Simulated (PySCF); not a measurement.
Computed with PBE-D3(BJ)/def2-TZVP // BP86-D3(BJ)/def2-SVP run with PySCF. Isolated molecules, 0 K electronic values unless said otherwise. One relaxed conformer stands for a flexible species; it need not be the lowest. 

Reference species: [Mo(CO)5(N2)] (neutral, multiplicity 1).

```
Property    Result
--------  --------
LUMO      -3.13 eV
```

Changed species: [Mo(CO)5(O(CH3)2)] (L = O(CH3)2; the reference has L = N2).

### Question
What does the change do to the LUMO?

### Answer
the LUMO rises by 0.10 eV, to -3.03 eV.
